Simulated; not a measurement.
Li₁₉⁺. Total charge 1; singlet. Geometry PBE/def2-SVP, basis def2-TZVP.

```
atom    x (Å)    y (Å)    z (Å)
 Li1  -1.4505   2.5430  -0.0804
 Li2  -3.3312   0.7528   1.7036
 Li3   0.8016   3.6550  -1.8639
 Li4   2.7179  -3.6877   0.0947
 Li5   3.7160  -0.6643  -0.1049
 Li6   0.9240   3.8301   1.4016
 Li7   2.6732   1.0169  -2.6048
 Li8   1.3817  -1.3703   1.5199
 Li9  -0.4805  -3.3410   0.1956
Li10  -3.4524   0.5813  -1.5182
Li11   1.2694  -1.5298  -1.4660
Li12  -3.5860  -2.1252   0.2484
Li13  -0.2662   1.1444   2.3601
Li14  -1.3349  -0.5067   0.0772
Li15  -0.4473   0.8890  -2.4427
Li16  -1.5241  -1.7504   2.6581
Li17  -1.7128  -2.0162  -2.3356
Li18   1.2445   1.3016  -0.1162
Li19   2.8578   1.2773   2.2735
```

| run | HOMO (eV) | LUMO (eV) |
| --- | --- | --- |
| A | -6.08 | -3.69 |
| B | -5.68 | -4.59 |
| C | -5.40 | -4.90 |
| D | -5.32 | -4.97 |
| E | -5.50 | -4.55 |
| F | -5.36 | -5.07 |

B3LYP takes the VWN-RPA correlation. HSE06 is defined as in plane-wave codes, on full-range PBE exchange. Another isomer (singlet) lies 0.30 eV lower at PBE0/def2-TZVP; other spin states weren't run for this one.

Q: The runs used B3LYP, CAM-B3LYP, HSE06, PBE, PBE0, r2SCAN. Estimate which is which.

A: A CAM-B3LYP (range-separated); B PBE0 (25 % exact exchange); C HSE06 (range-separated); D r2SCAN (0 % exact exchange); E B3LYP (20 % exact exchange); F PBE (0 % exact exchange). Exact exchange lowers occupied and raises empty levels; among semilocal functionals meta-GGAs tend to open the gap a little, and such runs are hard to tell apart. The gap grows from 0.29 eV (PBE) to 2.39 eV (CAM-B3LYP). The restricted singlet is unstable towards broken spin symmetry in Hartree–Fock (as tested in another run); at CAM-B3LYP/def2-TZVP, PBE0/def2-TZVP, HSE06/def2-TZVP, r2SCAN/def2-TZVP and others this wasn't settled.

Time and hardware: 6 timed runs behind this (inputs of 19 atoms) took 7 to 14 s of wall time each (median 9.8 s), on 4 threads of Arm Neoverse V2. Of these: PBE/def2-TZVP single point, 7 s; PBE0/def2-TZVP single point, 8 s; B3LYP/def2-TZVP single point, 11 s; CAM-B3LYP/def2-TZVP single point, 12 s; r2SCAN/def2-TZVP single point, 14 s. Launch command: `dft run in.yaml --threads 4 --pin off --events-out ev --progress --plain --max-ram 4787MiB`. The times give a sense of scale, and aren't a controlled comparison. The hosts were shared, so the times are rough. The program was a development build.
